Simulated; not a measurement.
Z-matrix (Å, degrees):
```
Si
O 1 1.6810
Si 2 1.6730 1 117.43
O 3 1.6766 2 105.64 1 55.24
Si 4 1.6765 3 116.99 2 -55.48
O 5 1.6730 4 105.63 3 55.49
O 3 1.6776 2 105.38 1 -56.03
Si 7 1.6767 3 116.88 2 55.63
O 8 1.6751 7 105.59 3 -55.56
O 8 1.6766 9 105.59 1 -55.69
H 3 1.4644 2 113.37 1 179.74
H 5 1.4644 6 113.38 1 -179.78
H 8 1.4645 9 113.21 1 179.98
C 1 1.8455 2 112.92 3 -178.40
H 14 1.1016 1 108.11 2 -178.35
H 14 1.1016 15 107.42 1 -116.42
C 14 1.5113 15 111.70 16 -122.80
C 17 1.4027 14 120.64 15 -31.40
H 18 1.0930 17 119.42 14 2.07
C 18 1.3963 19 119.88 17 179.61
H 20 1.0928 18 119.69 19 0.69
C 20 1.3976 21 120.10 18 179.88
H 22 1.0925 20 120.24 21 0.14
C 22 1.3976 23 120.24 20 179.83
H 24 1.0928 22 120.11 23 -0.13
C 24 1.3962 25 119.69 22 179.89
H 26 1.0929 24 119.88 25 -0.71
```
Charge 0, multiplicity 1.

**Question.** Estimate the dipole moment, LUMO and HOMO that CAM-B3LYP-D3(BJ)/def2-SVP // B3LYP-D3(BJ)/def2-SVP returns for this input.

**Answer.** 
```yaml
dipole_moment: 0.80 D
LUMO: 0.91 eV
HOMO: -8.13 eV
```
